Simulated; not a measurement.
Species: Fr9+. Configuration: [Xe] 4f14 5d10. Calculated with a radial shooting solver on a logarithmic mesh with Libxc functionals: scalar-relativistic Kohn-Sham, PBE, spin-unpolarised, spherical densities, point nucleus.

Unscreened Slater integrals over Kohn-Sham orbitals (cm^-1).

integral,value
"F0(5d,5d)",197870
"F2(5d,5d)",105650
"F4(5d,5d)",71914
"F0(5d,5p)",213410
"F2(5d,5p)",111660
"G1(5d,5p)",138530
"G3(5d,5p)",87351
"F0(5d,5s)",222280
"G2(5d,5s)",96442
"F0(5d,4f)",250500
"F2(5d,4f)",66453
"F4(5d,4f)",32110
"G1(5d,4f)",19482
"G3(5d,4f)",20028
"G5(5d,4f)",16577
"F0(5p,5p)",234560
"F2(5p,5p)",127030
"F0(5p,5s)",247450
"G1(5p,5s)",165140
"F0(5p,4f)",288750
"F2(5p,4f)",90025
"G2(5p,4f)",29448
"G4(5p,4f)",26439
"F0(5s,5s)",263700
"F0(5s,4f)",317900
"G3(5s,4f)",38412
"F0(4f,4f)",503440
"F2(4f,4f)",256890
"F4(4f,4f)",165200
"F6(4f,4f)",120080

The calculation behind this needed 0.16 s of wall time on one thread (processor not recorded).
